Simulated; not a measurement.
Program: an electronic-structure code.

The input (input.yaml):

```yaml
crystal:
  periodic: [false, false, false]
  atoms:
    - { symbol: F, position_ang: [-0.191511, 0.908826, 0.222596] }
    - { symbol: B, position_ang: [0.032049, -0.223424, -0.900808] }
    - { symbol: F, position_ang: [1.36785, -0.588242, -0.782036] }
    - { symbol: F, position_ang: [-0.873473, -1.228428, -0.585454] }
    - { symbol: F, position_ang: [-0.268045, 0.474828, -2.069857] }
    - { symbol: Cl, position_ang: [0.023024, 0.134039, 2.822266] }
    - { symbol: H, position_ang: [-0.089894, 0.522499, 1.293293] }
total_charge: -1
magnetization:
  spin_polarized: true
basis:
  gaussian: { orbitals: STO-3G }
hamiltonian:
  xc: pbe
  dispersion: d4
md:
  timestep: -0.5
  n_steps: 25
  ensemble: nvt_langevin
  temperature: 200.0
  initial_velocities: maxwell_boltzmann
  seed: 343343
  friction: 0.005
```

Command:

```bash
$ dft run input.yaml --threads 1 --pin off --max-ram 2048MiB --backend cpu --events-out ev --progress --plain --runs-dir out
```

Q: Does this input run?

A: The input was rejected before any iteration.

```
Error: invalid value for `md.timestep`: must be finite and > 0; got -0.5 fs
```

The PBE-D4/STO-3G dynamics run behind this (7 atoms in its input) lasted 0.02 s of wall time on one thread of AMD EPYC 9R45 (Zen 5). The host was shared with other jobs. The program was a development build.
